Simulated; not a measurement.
`C[N]([SiH3])[GaH2]` + H₂S → `[SH][GaH2]` + `CN[SiH3]` at 700 K and 1 bar (ligand exchange at a Ga–N bond).

Calculated with an electronic-structure code (gas phase, PBE0-D4/def2-TZVP geometries, no zero-point term in ΔE). CCSD(T)/CBS adds triple-zeta CCSD(T) − MP2 to the extrapolated MP2 energy (def2 sets, frozen cores). This one scheme is used for every species. For Ga outer-core shells are correlated without core-valence functions, which leaves a few kJ/mol of doubt a bond. Scalar relativity is left out up to krypton.

```tsv
species	CCSD(T)/CBS energy (Eh)	H − E (kJ/mol)	S (J/(mol·K))
`C[N]([SiH3])[GaH2]`	-2310.60002	302.8	484.8
H₂S	-398.97279	64.8	236.9
`[SH][GaH2]`	-2323.53734	103.2	340.5
`CN[SiH3]`	-386.04948	271.2	396.1
```

H − E and S are ideal-gas, rigid-rotor, harmonic terms from PBE0-D4/def2-TZVP, for one conformer and one mirror image of each species. 1 Eh = 2625.50 kJ/mol, R = 8.31446 J/(mol·K).

**Question.** By hand: ΔE, ΔH, ΔS and ΔG.

**Answer.** ΔE = (-2323.53734) + (-386.04948) − (-2310.60002) − (-398.97279) = -0.01401 Eh = -36.8 kJ/mol. Δ(H − E) = 103.2 + 271.2 − 302.8 − 64.8 = 6.8, so ΔH = -30.0 kJ/mol. ΔS = 340.5 + 396.1 − 484.8 − 236.9 = 14.9 J/(mol·K). ΔG = -30.0 − 700 × (14.9)/1000 = -40.4 kJ/mol.

**Question.** By hand: the equilibrium constant, and the temperature at which ΔG would vanish if ΔH and ΔS stayed fixed.

**Answer.** log₁₀ K = −ΔG/(RT ln 10) = 3.0. ΔH and −TΔS have one sign here, so there is no such temperature.

TΔS isn't small against ΔH here. A doubt of 5 kJ/mol in ΔE shifts log₁₀ K by 0.4 here. Other conformers and mirror images would add mixing entropy, several J/(mol·K) or more a flexible species. These are equilibria of isolated gas molecules and say nothing of rates. Largest T1 diagnostic: 0.014 (customary marks: 0.02 for closed shells, 0.045 for open ones).

Wall times of runs on species here (3 to 12 atoms): PBE0-D4/def2-TZVP relaxation (4 runs), 0.6 to 33 s each; PBE0-D4/def2-TZVP vibrational analysis (4 runs), 2.9 s to 2.8 min each. They ran on 2 to 4 threads of Arm Neoverse V2 (where recorded). Some hosts were shared with other jobs. The program was a development build.
